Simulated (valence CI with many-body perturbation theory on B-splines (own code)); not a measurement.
# Energy levels of Db74+

Method: relativistic CI+MBPT: three valence electrons over a frozen Dirac-Fock core [Ar] 3d10, radial functions for each j: 11 s, 11 p, 10 d, 8 f, 5 g, 2 h, with the one-electron correlation potential Σ1, the two-electron term Σ2, the three-electron term Σ3, Breit, model QED; selected CI, second order for the rest, scaled by the run's own slope (own B-spline code, finite nucleus).

No measured spectrum was set against this ion. As an estimate, large intervals hold to a few tenths of a per cent, small ones and those within an open d or f shell to about a per cent.

Levels 46 to 90 of 188, with energies above the lowest level, (4s^2 4p1/2) J=1/2. "Leading %" is the weight of the configuration and term that name the level; weights of strongly mixed levels are sums over their largest components and can fall short, so below about 35 % the name and the second component can differ from the true leading terms, or belong to a minority configuration. In the jj column 3d3/2^4 stands for four electrons in 3d with j = 3/2. Lifetimes count E1, E2, E3, M1 and M2 decay at the calculated energies, and are blank where another channel may lead or the interval is too uncertain; long ones can be off by a factor of two.

```csv
No.,Configuration,Term,J,E (eV),Leading %,Leading jj,Lifetime
46,4s 4p 4d,4F°,9/2,1873.9,100,4s 4p3/2 4d5/2 (100 %),501 ps
47,4s 4p 4d,2D°,5/2,1892.2,45,4s 4p3/2 4d5/2 (99 %),247 fs
48,4s 4p 4d,2F°,7/2,1900.2,52,4s 4p3/2 4d5/2 (98 %),306 fs
49,4s 4p 4d,2D°,3/2,1902.6,45,4s 4p3/2 4d5/2 (97 %),283 fs
50,4s 4p 4d,2F°,7/2,1913.0,64,4s 4p3/2 4d5/2 (100 %),62.5 fs
51,4s 4p 4d,2P°,1/2,1920.4,83,4s 4p3/2 4d5/2 (98 %),391 fs
52,4s 4p 4d,2P°,3/2,1926.7,73,4s 4p3/2 4d5/2 (99 %),59.7 fs
53,4s 4p 4d,2D°,5/2,1931.7,61,4s 4p3/2 4d5/2 (98 %),58.5 fs
54,4p2 4d,2F,5/2,1950.5,48,4p1/2 4p3/2 4d3/2 (97 %),111 fs
55,4p2 4d,4F,3/2,1954.5,42,4p1/2 4p3/2 4d3/2 (99 %),80.6 fs
56,4p2 4d,4D,1/2,1955.2,81,4p1/2 4p3/2 4d3/2 (100 %),79.7 fs
57,4p2 4d,2G,7/2,1961.7,56,4p1/2 4p3/2 4d3/2 (98 %),82.5 fs
58,4p2 4d,2D,3/2,1982.7,41,4p1/2 4p3/2 4d3/2 (96 %),33.6 fs
59,4p2 4d,2D,5/2,1984.1,36,4p1/2 4p3/2 4d3/2 (95 %),35.9 fs
60,4p2 4d,2P,1/2,1985.5,38,4p1/2 4p3/2 4d3/2 (95 %),38.5 fs
61,4s 4d2,4F,3/2,2043.4,73,4s 4d3/2^2 (96 %),30.6 fs
62,4s 4d2,4F,5/2,2054.6,38,4s 4d3/2^2 (93 %),26.8 fs
63,4s 4d2,4P,1/2,2065.6,49,4s 4d3/2^2 (94 %),28.2 fs
64,4p2 4d,4D,7/2,2079.1,49,4p1/2 4p3/2 4d5/2 (99 %),86.2 fs
65,4p2 4d,2G,9/2,2084.2,63,4p1/2 4p3/2 4d5/2 (94 %),135 fs
66,4p2 4d,2P,3/2,2089.7,50,4p1/2 4p3/2 4d5/2 (98 %),89.2 fs
67,4p2 4d,2D,5/2,2091.9,39,4p1/2 4p3/2 4d5/2 (96 %),93.3 fs
68,4p2 4d,4P,5/2,2106.2,44,4p1/2 4p3/2 4d5/2 (97 %),77.0 fs
69,4p2 4d,2F,7/2,2106.9,63,4p1/2 4p3/2 4d5/2 (93 %),100 fs
70,4p2 4d,2D,3/2,2113.2,59,4p1/2 4p3/2 4d5/2 (96 %),86.2 fs
71,4p2 4d,2P,1/2,2113.5,52,4p1/2 4p3/2 4d5/2 (95 %),108 fs
72,4s 4d2,4F,7/2,2158.7,44,4s 4d3/2 4d5/2 (57 %),100 fs
73,4s 4d2,4F,5/2,2162.2,33,4s 4d3/2 4d5/2 (62 %),92.8 fs
74,4s 4d2,2G,9/2,2164.1,36,4s 4p3/2 4f5/2 (50 %),93.9 fs
75,4s 4d2,4P,3/2,2169.1,57,4s 4d3/2 4d5/2 (74 %),76.8 fs
76,4s 4d2,2G,7/2,2175.5,34,4s 4d3/2 4d5/2 (71 %),55.4 fs
77,4s 4p 4f,4D,3/2,2175.8,42,4s 4p3/2 4f5/2 (66 %),136 fs
78,4s 4p 4f,4F,5/2,2176.9,27,4s 4p3/2 4f5/2 (56 %),105 fs
79,4s 4p 4f,4D,1/2,2178.0,100,4s 4p3/2 4f5/2 (100 %),765 fs
80,4s 4p 4f,4F,7/2,2178.3,28,4s 4p3/2 4f5/2 (60 %),107 fs
81,4s 4d2,2F,5/2,2183.2,48,4s 4d3/2 4d5/2 (75 %),52.3 fs
82,4s 4d2,2P,3/2,2189.0,38,4s 4d3/2 4d5/2 (77 %),55.3 fs
83,4s 4d2,2G,9/2,2192.5,31,4s 4d3/2 4d5/2 (42 %),97.6 fs
84,4s 4d2,2P,1/2,2194.1,64,4s 4d3/2 4d5/2 (93 %),45.1 fs
85,4s 4p 4f,2F,5/2,2199.3,52,4s 4p3/2 4f5/2 (78 %),58.9 fs
86,4s 4p 4f,2D,3/2,2206.3,65,4s 4p3/2 4f5/2 (90 %),55.0 fs
87,4s 4p 4f,4G,11/2,2208.8,100,4s 4p3/2 4f7/2 (100 %),1.48 ps
88,4s 4p 4f,2F,7/2,2209.9,33,4s 4p3/2 4f7/2 (45 %),101 fs
89,4p 4d2,4G°,5/2,2212.9,50,4p1/2 4d3/2^2 (99 %),195 fs
90,4s 4p 4f,2G,9/2,2215.1,44,4s 4p3/2 4f7/2 (78 %),541 fs
```

Run time: the calculation behind this took 1.7 min on one thread of AMD EPYC 7R43 (Zen 3). The host was shared with other jobs, which can slow a run.
